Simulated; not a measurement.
Reactions of `[SiH3][SiH2][SiH]1[CH2][AlH]1`.

Computed with an electronic-structure code on PBE0-D4/def2-TZVP structures; ΔE is electronic, products minus reactants. CBS: MP2 limit from def2 TZ/QZ plus the TZ coupled-cluster correction, frozen cores. This one scheme is used for every species, atoms too. DFT in def2-TZVPP. B3LYP here is the variant with VWN-RPA as its local correlation; programs differ in this. No spin–orbit coupling; open shells (•) take unrestricted orbitals. Spin–orbit coupling would lower the free atoms: a little for Al, C, Si. For Ge, Se outer-core shells are correlated without core-valence functions, so the limit isn't a true one: a few kJ/mol of doubt a bond, and 10 to 20 or more in all where bonds break to atoms. Scalar relativity is left out up to krypton. Each species was taken in one conformer, which may not be the lowest.

```
                                                                                                         reaction  r2SCAN-D4 (kJ/mol)  B3LYP-D4 (kJ/mol)  CCSD(T)/CBS(def2) (kJ/mol)
                                                        `[SiH3][SiH2][SiH]1[CH2][AlH]1` → Al• + C• + 9 H• + 3 Si•                4204               4169                        4187
`[SiH3][SiH2][SiH]1[CH2][AlH]1` + `N=[C]1[CH2][GeH2]1` → `[SiH3]/N=[C]1/[CH2][GeH2]1` + `[SiH3][SiH]1[CH2][AlH]1`                 -41                -46                         -42
                               `[SiH3][SiH2][SiH]1[CH2][AlH]1` + H₂Se → `[SeH][SiH]1[CH2][AlH]1` + `[SiH3][SiH3]`                 -46                -48                         -49
                       `[SiH3][SiH2][SiH]1[CH2][AlH]1` + `O=C(O)O` → `O=C(O)O[SiH2][SiH3]` + `[CH2]1[AlH][SiH2]1`                 -48                -57                         -55
                          `[SiH3][SiH2][SiH]1[CH2][AlH]1` + `C=CNC` → `C=CN(C)[SiH3]` + `[SiH3][SiH]1[CH2][AlH]1`                 -37                -44                         -47
                               `[SiH3][SiH2][SiH]1[CH2][AlH]1` + `CBO` → `CBO[SiH2][SiH3]` + `[CH2]1[AlH][SiH2]1`                 -41                -52                         -47
                                    `[SiH3][SiH2][SiH]1[CH2][AlH]1` + H₂O → `O[SiH]1[CH2][AlH]1` + `[SiH3][SiH3]`                 -58                -62                         -56
                                           `[SiH3][SiH2][SiH]1[CH2][AlH]1` → `[SiH3][SiH]1[CH2][AlH]1` + `[SiH2]`                 269                241                         245
                             `[SiH3][SiH2][SiH]1[CH2][AlH]1` + `O=CO` → `O=CO[SiH2][SiH3]` + `[CH2]1[AlH][SiH2]1`                 -46                -54                         -53
            `[SiH3][SiH2][SiH]1[CH2][AlH]1` + `F[CH2][AlH2]` → `F[CH]([AlH2])[SiH2][SiH3]` + `[CH2]1[AlH][SiH2]1`                  32                 29                          31
```

Largest T1 diagnostic: 0.018, for Al•.

Wall times of runs on species here (3 to 14 atoms): PBE0-D4/def2-TZVPP single point (21 runs), 0.2 to 5.5 s each on 2 to 4 threads, plus one NVIDIA H100 GPU for one of the runs; B3LYP-D4/def2-TZVPP single point (21 runs), 0.25 to 8.5 s each on 2 to 4 threads, plus one NVIDIA H100 GPU for one of the runs; r2SCAN-D4/def2-TZVPP single point (21 runs), 0.45 to 7.5 s each on 2 to 4 threads, plus one NVIDIA H100 GPU for one of the runs; PBE0-D4/def2-TZVP relaxation (21 runs), 0.8 s to 3.9 min each on 2 to 4 threads, plus one NVIDIA H100 GPU for one of the runs; CCSD(T)/def2-TZVPP single point (21 runs), 0.3 s to 18 min each on 2 to 4 threads, plus one NVIDIA H100 GPU for one of the runs; PBE0-D4/def2-TZVP vibrational analysis (16 runs), 0.8 s to 4.1 min each on 2 to 4 threads. They ran on various AMD EPYC, Arm Neoverse and Intel Xeon processors (where recorded). Some hosts and some GPUs were shared, and the program was a development build.
